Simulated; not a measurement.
Two structures of CH$_{8}$FNSi, closed shell, reached by relaxing down either side of one saddle point (PBE0-D4/def2-TZVP). Energies are electronic, without zero-point energy. Basis: def2-TZVPP and def2-QZVPP; cores frozen in the correlated methods. Extrapolation: Hartree–Fock as exp(−7.88 √X), correlation as X^−2.97. First:

```
atom    x (Å)    y (Å)    z (Å)
 Si1   0.3194   0.7201   0.5734
  C2   0.8979  -1.0339   0.7578
  H3  -0.7071   1.0924   1.5790
  H4   1.4659   1.6655   0.7006
  N5  -0.4860   0.8757  -0.9854
  H6  -1.5369  -0.4166  -1.0602
  F7  -2.0895  -1.2022  -1.0493
  H8   1.3546  -1.1878   1.7384
  H9   1.6446  -1.2836  -0.0005
 H10   0.0552  -1.7200   0.6486
 H11   0.1107   0.7686  -1.7967
 H12  -1.0288   1.7217  -1.1058
```

Second:

Si1  (-1.011, 1.448, 0.395)
C2  (0.949, -1.907, 0.224)
H3  (-1.803, 2.697, 0.358)
H4  (-0.142, 1.324, 1.585)
N5  (-0.042, 1.393, -0.995)
H6  (-0.130, -1.771, 0.283)
F7  (-2.079, 0.253, 0.512)
H8  (1.451, -1.105, 0.767)
H9  (1.263, -1.901, -0.820)
H10  (1.220, -2.862, 0.672)
H11  (0.706, 0.727, -1.089)
H12  (-0.383, 1.703, -1.890)
(Å)

Problem. Which bonds change from the first to the second?

Solution. CH₇NSi ([CH3][SiH2][NH2]) + HF → SiNH₄F ([NH2][SiH2][F]) + CH₄; bonds formed: Si1–F7, C2–H6; bonds broken: Si1–C2, H6–F7.

Problem. Give the saddle point's structure and its height above each. (An estimate is asked for; the value comes from the calculation.)

Solution. Computed: 1.798 eV above the first and 3.042 eV above the second (CCSD(T) at an estimated basis limit (MP2 extrapolated from triple and quadruple zeta, plus CCSD(T) − MP2 in triple zeta)).
```xyz
12
angstrom
Si -0.1422 0.6750 0.2829
C 0.5823 -1.2818 0.5466
H -0.9954 1.0185 1.4408
H 1.2163 1.1754 0.6738
N -0.2624 1.3780 -1.2520
H -0.6446 -1.0486 0.0903
F -1.6492 -0.4987 -0.2821
H 0.8785 -1.1321 1.5851
H 1.4446 -1.2373 -0.1157
H 0.1853 -2.3066 0.4895
H 0.4331 2.0161 -1.5943
H -1.0461 1.2419 -1.8650
```

T1 diagnostic: at most 0.012.

Labels in which every atom is bracketed show which atoms are joined, not bond orders.

For scale, one of the runs: CCSD(T)/def2-TZVPP, 247 basis functions (an equivalent command: `dft run in.yaml --threads 4`). Hardware: 4 CPU threads, shared host. Wall time 100 s; peak host memory 5.2 GiB.
